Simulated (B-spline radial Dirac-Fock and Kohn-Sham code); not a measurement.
## Magnetic form factor of the 5d shell of Th¹³⁺

System: the Th¹³⁺ ion, configuration [Xe] 4f14 5d9.

The run's input, task.json:

```json
{"items": [{
  "Z": 90,
  "q": 13,
  "cfg": [[1, 0, 2], [2, 0, 2], [2, 1, 6], [3, 0, 2], [3, 1, 6], [3, 2, 10], [4, 0, 2], [4, 1, 6], [4, 2, 10], [4, 3, 14], [5, 0, 2], [5, 1, 6], [5, 2, 9]],
  "A": 232,
  "rrms": 5.7848,
  "do": ["scatter"],
  "s": [0.0, 0.05, 0.1, 0.15, 0.2, 0.25, 0.3, 0.35, 0.4, 0.45, 0.5, 0.6, 0.7, 0.8, 0.9, 1.0, 1.1, 1.2, 1.4, 1.6, 1.8, 2.0, 2.5, 3.0, 3.5, 4.0, 5.0, 6.0],
  "pz": [0, 0.1, 0.2, 0.3, 0.4, 0.5, 0.6, 0.8, 1.0, 1.2, 1.4, 1.6, 1.8, 2.0, 2.5, 3.0, 4.0, 5.0, 7.0, 10.0, 15.0, 20.0, 30.0, 40.0, 60.0, 100.0],
  "hv_scatter": [1000, 8047.8, 10000, 17479.3, 50000, 100000, 500000, 1000000]
}]}
```

Run with: `python xray_run.py task.json out`

The computed values come from an atomic code on a B-spline grid: Dirac-Fock densities. ⟨j_K⟩ is the integral of the 5d radial density with the spherical Bessel function j_K(4πsr), s = sin θ/λ.

```csv
s (Å⁻¹),⟨j0⟩,⟨j2⟩,⟨j4⟩
0,1.0000,0.0000,0.0000
0.05,0.9839,0.0064,0.0000
0.1,0.9368,0.0250,0.0002
0.15,0.8627,0.0534,0.0011
0.2,0.7674,0.0886,0.0032
0.25,0.6580,0.1265,0.0073
0.3,0.5420,0.1634,0.0139
0.35,0.4268,0.1955,0.0231
0.4,0.3185,0.2203,0.0348
0.45,0.2220,0.2360,0.0486
0.5,0.1403,0.2419,0.0637
0.6,0.0260,0.2265,0.0940
0.7,-0.0280,0.1844,0.1180
0.8,-0.0379,0.1308,0.1304
0.9,-0.0231,0.0790,0.1297
1,0.0003,0.0374,0.1177
1.1,0.0220,0.0093,0.0983
1.2,0.0369,-0.0058,0.0757
1.4,0.0442,-0.0087,0.0337
1.6,0.0324,0.0042,0.0072
```

Radial moments of the shell: ⟨r²⟩ = 0.8815, ⟨r⁴⟩ = 1.121, ⟨r⁶⟩ = 1.922 in powers of bohr.
